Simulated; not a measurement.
The neodymium ion Nd+, 59 electrons, occupied as [Xe] 4f1.5 6s2 6p1.5 (fractional occupations, a model configuration).

All-electron calculation, scalar-relativistic Kohn-Sham, PBE, spin-unpolarised, spherical densities, finite nucleus; Fermi nuclear charge, rms radius 4.9123 fm. Program: a radial shooting solver on a logarithmic mesh with Libxc functionals.

Energy parts (hartree):
| part | energy |
|---|---|
| total | -9622.2897 |
| kinetic | 10240.5992 |
| electron-nucleus | -23302.7310 |
| Hartree | 3660.4901 |
| exchange-correlation | -220.6481 |

Orbitals (lengths in bohr, moments of r in powers of bohr; <r^-3> diverges for s and p1/2; r(90%) holds 90 % of the orbital's charge):
| orbital | occ. | eigenvalue (hartree) | <r^2> | r(90%) | <r^-3> | <r> |
|---|---|---|---|---|---|---|
| 1s | 2 | -1596.014 | 0.0007600 | 0.0426 | - | 0.02363 |
| 2s | 2 | -259.2076 | 0.01204 | 0.156 | - | 0.1010 |
| 2p | 6 | -231.8512 | 0.009627 | 0.145 | 9014 | 0.08881 |
| 3s | 2 | -57.30885 | 0.08106 | 0.391 | - | 0.2664 |
| 3p | 6 | -48.68083 | 0.08110 | 0.396 | 1834 | 0.2645 |
| 3d | 10 | -36.70319 | 0.06884 | 0.377 | 250.2 | 0.2418 |
| 4s | 2 | -12.39651 | 0.4114 | 0.866 | - | 0.6040 |
| 4p | 6 | -9.55078 | 0.4623 | 0.926 | 406.4 | 0.6380 |
| 4d | 10 | -5.49842 | 0.5587 | 1.04 | 46.47 | 0.6949 |
| 5s | 2 | -2.31165 | 2.160 | 1.98 | - | 1.389 |
| 5p | 6 | -1.55079 | 2.787 | 2.27 | 68.02 | 1.573 |
| 4f | 1.5 | -1.14642 | 0.9655 | 1.46 | 6.335 | 0.8812 |
| 6s | 2 | -0.46387 | 12.55 | 4.77 | - | 3.356 |
| 6p | 1.5 | -0.30376 | 18.18 | 5.77 | 9.412 | 4.033 |

The highest occupied level is 6p at -8.266 eV. Summed over all electrons, <r^2> = 85.47 bohr^2, which gives a Langevin (diamagnetic) susceptibility term of -67.7 x 10^-6 cm^3/mol.

The calculation behind this took 0.14 s on one thread (processor not recorded).
